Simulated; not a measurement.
All values below come from B3LYP-D3(BJ)/def2-TZVP. In this run the bonds changed from the drawn structure C=C[N]. No frequencies were computed at this level; a stability line speaks of the orbitals, not of the geometry.

Input:
```yaml
crystal:
  periodic: [false, false, false]
  atoms:
    - { symbol: C, position_ang: [-0.6919, 0.109831, -0.18557] }
    - { symbol: C, position_ang: [0.633825, -0.105212, 0.169435] }
    - { symbol: N, position_ang: [1.28015, -1.182457, 0.242602] }
    - { symbol: H, position_ang: [-1.314453, -0.725788, -0.448665] }
    - { symbol: H, position_ang: [-1.110227, 1.098415, -0.202851] }
    - { symbol: H, position_ang: [1.202604, 0.80521, 0.425049] }
basis:
  gaussian: { orbitals: def2-tzvp }
hamiltonian:
  xc: b3lyp
  dispersion: d3bj
relax:
  max_steps: 150
```

Output:

```
Functional definition: B3LYP
647 factors; their error is unknown
mean field evaluation 1: about -3602.1585 eV, gradient 5.4e1 eV
mean field evaluation 2: about -3579.5282 eV, gradient 1.0e2 eV
mean field evaluation 4: about -3602.6870 eV, gradient 4.7e1 eV
mean field evaluation 8: about -3609.4884 eV, gradient 5.5e0 eV
mean field evaluation 16: about -3609.5697 eV, gradient 4.0e-1 eV
mean field -3609.56998521 eV, -132.6492503019 hartree, gradient 7.0e-5 eV, S^2 0.000000; 0 other end points of the search recorded, 0 dependent functions left out
reference -3609.57018561 eV, -132.6492576665 hartree; 11, 11 occupied and 100, 100 virtual orbitals, 647 factors
relax step   1: F+E_penalty+E_count = -3609.70913692 eV  Δ(F+E_penalty+E_count) = +0.000e0 eV  max|allowed force component| = 9.450e-1 eV/Å  Δτ_max = 0.0000 Å  (38 SCF iters, accepted)
these checks for a lower state are left out or cut short: starts, cluster_reference, orbital_swaps, neighbouring_geometries, increment
647 factors; their error is unknown
mean field evaluation 32: about -3609.5479 eV, gradient 5.1e-3 eV
mean field -3609.54794649 eV, -132.6484403939 hartree, gradient 2.5e-5 eV, S^2 0.000000; 0 other end points of the search recorded, 0 dependent functions left out
reference -3609.54815046 eV, -132.6484478898 hartree; 11, 11 occupied and 100, 100 virtual orbitals, 647 factors
relax step   2: F+E_penalty+E_count = -3609.68686223 eV  Δ(F+E_penalty+E_count) = +2.227e-2 eV  max|allowed force component| = 2.454e0 eV/Å  Δτ_max = 0.1983 Å  (41 SCF iters, rejected (line search))
these checks for a lower state are left out or cut short: starts, cluster_reference, orbital_swaps, neighbouring_geometries, increment
647 factors; their error is unknown
mean field -3609.72671823 eV, -132.6550101342 hartree, gradient 9.0e-6 eV, S^2 0.000000; 0 other end points of the search recorded, 0 dependent functions left out
reference -3609.72692063 eV, -132.6550175723 hartree; 11, 11 occupied and 100, 100 virtual orbitals, 647 factors
relax step   3: F+E_penalty+E_count = -3609.86562969 eV  Δ(F+E_penalty+E_count) = -1.565e-1 eV  max|allowed force component| = 1.213e0 eV/Å  Δτ_max = 0.0958 Å  (44 SCF iters, accepted)
these checks for a lower state are left out or cut short: starts, cluster_reference, orbital_swaps, neighbouring_geometries, increment
647 factors; their error is unknown
mean field -3609.77418397 eV, -132.6567544680 hartree, gradient 8.5e-5 eV, S^2 0.000000; 0 other end points of the search recorded, 0 dependent functions left out
reference -3609.77438812 eV, -132.6567619706 hartree; 11, 11 occupied and 100, 100 virtual orbitals, 647 factors
relax step   4: F+E_penalty+E_count = -3609.91334570 eV  Δ(F+E_penalty+E_count) = -4.772e-2 eV  max|allowed force component| = 1.679e0 eV/Å  Δτ_max = 0.0952 Å  (36 SCF iters, accepted)
these checks for a lower state are left out or cut short: starts, cluster_reference, orbital_swaps, neighbouring_geometries, increment
647 factors; their error is unknown
mean field -3609.89229510 eV, -132.6610949721 hartree, gradient 2.1e-5 eV, S^2 0.000000; 0 other end points of the search recorded, 0 dependent functions left out
reference -3609.89250136 eV, -132.6611025521 hartree; 11, 11 occupied and 100, 100 virtual orbitals, 647 factors
relax step   5: F+E_penalty+E_count = -3610.03224041 eV  Δ(F+E_penalty+E_count) = -1.189e-1 eV  max|allowed force component| = 2.125e0 eV/Å  Δτ_max = 0.1464 Å  (41 SCF iters, accepted)
these checks for a lower state are left out or cut short: starts, cluster_reference, orbital_swaps, neighbouring_geometries, increment
647 factors; their error is unknown
mean field evaluation 64: about -3610.1374 eV, gradient 2.0e-5 eV
mean field -3610.13741762 eV, -132.6701030585 hartree, gradient 2.0e-5 eV, S^2 0.000000; 0 other end points of the search recorded, 0 dependent functions left out
reference -3610.13762501 eV, -132.6701106800 hartree; 11, 11 occupied and 100, 100 virtual orbitals, 647 factors
relax step   6: F+E_penalty+E_count = -3610.27832018 eV  Δ(F+E_penalty+E_count) = -2.461e-1 eV  max|allowed force component| = 2.255e0 eV/Å  Δτ_max = 0.1947 Å  (39 SCF iters, accepted)
these checks for a lower state are left out or cut short: starts, cluster_reference, orbital_swaps, neighbouring_geometries, increment
647 factors; their error is unknown
mean field -3610.52644248 eV, -132.6843994583 hartree, gradient 1.6e-5 eV, S^2 0.000000; 0 other end points of the search recorded, 0 dependent functions left out
reference -3610.52664719 eV, -132.6844069813 hartree; 11, 11 occupied and 100, 100 virtual orbitals, 647 factors
relax step   7: F+E_penalty+E_count = -3610.66670912 eV  Δ(F+E_penalty+E_count) = -3.884e-1 eV  max|allowed force component| = 2.203e0 eV/Å  Δτ_max = 0.1946 Å  (38 SCF iters, accepted)
these checks for a lower state are left out or cut short: starts, cluster_reference, orbital_swaps, neighbouring_geometries, increment
647 factors; their error is unknown
mean field -3611.11360676 eV, -132.7059773476 hartree, gradient 2.2e-5 eV, S^2 0.000000; 0 other end points of the search recorded, 0 dependent functions left out
reference -3611.11380660 eV, -132.7059846916 hartree; 11, 11 occupied and 100, 100 virtual orbitals, 647 factors
relax step   8: F+E_penalty+E_count = -3611.24503409 eV  Δ(F+E_penalty+E_count) = -5.783e-1 eV  max|allowed force component| = 1.644e0 eV/Å  Δτ_max = 0.1957 Å  (37 SCF iters, accepted)
these checks for a lower state are left out or cut short: starts, cluster_reference, orbital_swaps, neighbouring_geometries, increment
647 factors; their error is unknown
mean field -3611.67385883 eV, -132.7265662315 hartree, gradient 2.4e-5 eV, S^2 0.000000; 0 other end points of the search recorded, 0 dependent functions left out
reference -3611.67405526 eV, -132.7265734501 hartree; 11, 11 occupied and 100, 100 virtual orbitals, 647 factors
relax step   9: F+E_penalty+E_count = -3611.80366257 eV  Δ(F+E_penalty+E_count) = -5.586e-1 eV  max|allowed force component| = 1.278e0 eV/Å  Δτ_max = 0.1944 Å  (36 SCF iters, accepted)
these checks for a lower state are left out or cut short: starts, cluster_reference, orbital_swaps, neighbouring_geometries, increment
647 factors; their error is unknown
mean field evaluation 96: about -3611.5360 eV, gradient 2.5e-5 eV
mean field -3611.53602788 eV, -132.7215010375 hartree, gradient 2.5e-5 eV, S^2 0.000000; 0 other end points of the search recorded, 0 dependent functions left out
reference -3611.53622868 eV, -132.7215084168 hartree; 11, 11 occupied and 100, 100 virtual orbitals, 647 factors
relax step  10: F+E_penalty+E_count = -3611.66528304 eV  Δ(F+E_penalty+E_count) = +1.384e-1 eV  max|allowed force component| = 2.408e0 eV/Å  Δτ_max = 0.1949 Å  (37 SCF iters, rejected (line search))
these checks for a lower state are left out or cut short: starts, cluster_reference, orbital_swaps, neighbouring_geometries, increment
647 factors; their error is unknown
mean field -3611.79124220 eV, -132.7308799907 hartree, gradient 2.2e-5 eV, S^2 0.000000; 0 other end points of the search recorded, 0 dependent functions left out
reference -3611.79143702 eV, -132.7308871502 hartree; 11, 11 occupied and 100, 100 virtual orbitals, 647 factors
relax step  11: F+E_penalty+E_count = -3611.92095799 eV  Δ(F+E_penalty+E_count) = -1.173e-1 eV  max|allowed force component| = 9.446e-1 eV/Å  Δτ_max = 0.0741 Å  (32 SCF iters, accepted)
these checks for a lower state are left out or cut short: starts, cluster_reference, orbital_swaps, neighbouring_geometries, increment
647 factors; their error is unknown
mean field -3611.83859321 eV, -132.7326201085 hartree, gradient 2.1e-5 eV, S^2 0.000000; 0 other end points of the search recorded, 0 dependent functions left out
reference -3611.83878653 eV, -132.7326272128 hartree; 11, 11 occupied and 100, 100 virtual orbitals, 647 factors
relax step  12: F+E_penalty+E_count = -3611.96858331 eV  Δ(F+E_penalty+E_count) = -4.763e-2 eV  max|allowed force component| = 9.522e-1 eV/Å  Δτ_max = 0.0799 Å  (32 SCF iters, accepted)
these checks for a lower state are left out or cut short: starts, cluster_reference, orbital_swaps, neighbouring_geometries, increment
647 factors; their error is unknown
mean field -3611.84966368 eV, -132.7330269407 hartree, gradient 2.0e-5 eV, S^2 0.000000; 0 other end points of the search recorded, 0 dependent functions left out
reference -3611.84985644 eV, -132.7330340243 hartree; 11, 11 occupied and 100, 100 virtual orbitals, 647 factors
relax step  13: F+E_penalty+E_count = -3611.97968666 eV  Δ(F+E_penalty+E_count) = -1.110e-2 eV  max|allowed force component| = 3.487e-1 eV/Å  Δτ_max = 0.0211 Å  (32 SCF iters, accepted)
these checks for a lower state are left out or cut short: starts, cluster_reference, orbital_swaps, neighbouring_geometries, increment
647 factors; their error is unknown
mean field -3611.83925555 eV, -132.7326444488 hartree, gradient 2.1e-5 eV, S^2 0.000000; 0 other end points of the search recorded, 0 dependent functions left out
reference -3611.83944810 eV, -132.7326515248 hartree; 11, 11 occupied and 100, 100 virtual orbitals, 647 factors
relax step  14: F+E_penalty+E_count = -3611.96927100 eV  Δ(F+E_penalty+E_count) = +1.042e-2 eV  max|allowed force component| = 3.982e-1 eV/Å  Δτ_max = 0.0319 Å  (32 SCF iters, rejected (line search))
these checks for a lower state are left out or cut short: starts, cluster_reference, orbital_swaps, neighbouring_geometries, increment
647 factors; their error is unknown
mean field evaluation 128: about -3611.8515 eV, gradient 5.0e-1 eV
mean field -3611.85188871 eV, -132.7331087091 hartree, gradient 2.0e-5 eV, S^2 0.000000; 0 other end points of the search recorded, 0 dependent functions left out
reference -3611.85208145 eV, -132.7331157920 hartree; 11, 11 occupied and 100, 100 virtual orbitals, 647 factors
relax step  15: F+E_penalty+E_count = -3611.98188985 eV  Δ(F+E_penalty+E_count) = -2.203e-3 eV  max|allowed force component| = 1.725e-2 eV/Å  Δτ_max = 0.0094 Å  (33 SCF iters, accepted)
these checks for a lower state are left out or cut short: starts, cluster_reference, orbital_swaps, neighbouring_geometries, increment
647 factors; their error is unknown
mean field -3611.85192162 eV, -132.7331099183 hartree, gradient 2.0e-5 eV, S^2 0.000000; 0 other end points of the search recorded, 0 dependent functions left out
reference -3611.85211436 eV, -132.7331170015 hartree; 11, 11 occupied and 100, 100 virtual orbitals, 647 factors
relax step  16: F+E_penalty+E_count = -3611.98191849 eV  Δ(F+E_penalty+E_count) = -2.863e-5 eV  max|allowed force component| = 7.217e-3 eV/Å  Δτ_max = 0.0014 Å  (33 SCF iters, accepted)
647 factors; their error is unknown
mean field evaluation 160: about -3611.8519 eV, gradient 1.5e-4 eV
mean field -3611.85192162 eV, -132.7331099183 hartree, gradient 2.0e-5 eV, S^2 0.000000; 1 other end points of the search recorded, 0 dependent functions left out
reference -3611.85211436 eV, -132.7331170015 hartree; 11, 11 occupied and 100, 100 virtual orbitals, 647 factors
Total energy: -3611.98211123 eV, -132.7378942983 hartree
Atom 0 at    -0.616964    -0.054159    -0.103382 Å, force     0.002849     0.000405    -0.005095 eV/Å
Atom 1 at     0.802661     0.175159     0.055444 Å, force    -0.001379     0.007217     0.000268 eV/Å
Atom 2 at     0.447495    -0.817765     0.718635 Å, force    -0.000966    -0.002543     0.000836 eV/Å
Atom 3 at    -0.999318    -0.562919    -0.981143 Å, force    -0.000310    -0.000570     0.002378 eV/Å
Atom 4 at    -1.337029     0.523505     0.465112 Å, force     0.000180    -0.001016     0.001553 eV/Å
Atom 5 at     1.703155     0.736178    -0.154665 Å, force    -0.000375    -0.003492     0.000060 eV/Å
Dipole moment:     0.041679     0.365399    -0.264595 e Å
```

Cost: about 27 core-seconds (a rough figure).
